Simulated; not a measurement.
A geometry optimisation was started from the structure below. C2H10OSi2 (intended: SMILES C[SiH2][Si@@H](C)O), H14 moved onto O5.

```xyz
15

C      2.0452    -0.6403     0.1587
Si     0.8129    -0.1519    -1.1545
Si    -1.0992     0.4570    -0.1759
C     -1.7592    -0.9739     0.8238
O     -0.8120     1.7935     0.8614
H      2.9997    -0.9366    -0.3224
H      1.6440    -1.4942     0.7423
H      2.2229     0.2199     0.8363
H      1.3452     0.9762    -1.9326
H      0.5645    -1.2958    -2.0439
H     -2.0810     0.8312    -1.2045
H     -1.9354    -1.8412     0.1551
H     -2.7133    -0.6784     1.3065
H     -0.7107     1.2124     1.6935
H     -0.5236     2.5222     0.2561
```
Charge 0, spin multiplicity 1.

Question: Describe the outcome of relaxing it with B3LYP (VWN5)/def2-TZVP, restricted.

Answer: After 56 energy evaluations the energy has fallen by 63.7 kcal/mol and it ends as a complex of C2H8Si2 + H2O (closest contact H12···H14 2.4 Å), SMILES C=[SiH][SiH2]C.O. Against the start: No longer counted as bonds: Si3–O5 (1.72 → 3.64 Å). The end point (C1): minimum of the loosely bound pieces.

Final geometry:
```xyz
15

C      1.9365    -0.6159     0.0080
Si     0.8437    -0.3578    -1.4951
Si    -1.4237    -0.3123    -0.9040
C     -2.0043    -0.6412     0.6769
O     -0.0229     1.8621     1.6529
H      2.9877    -0.6120    -0.2887
H      1.7242    -1.5725     0.4890
H      1.7740     0.1828     0.7338
H      1.1471     0.9248    -2.1799
H      1.0295    -1.4407    -2.4973
H     -2.4168     0.0892    -1.9293
H     -1.3544    -0.9668     1.4812
H     -3.0571    -0.5992     0.9315
H     -0.7973     1.3463     1.3777
H     -0.3661     2.7133     1.9433
```

Another start of this set ends 64.5 kcal/mol lower at this level (the intended structure, SMILES C[SiH2][Si@@H](C)O; C1). Distances between the pieces and their soft modes are only loosely converged. Bonds are judged by distance (1.2 times the sum of covalent radii, 1.32 for bridging hydrogen, 1.5 where pieces are held stiffly; atoms across a flat four-ring of two O, N, S or halogen bridges, and doubly bridged s-block atoms, are not joined).
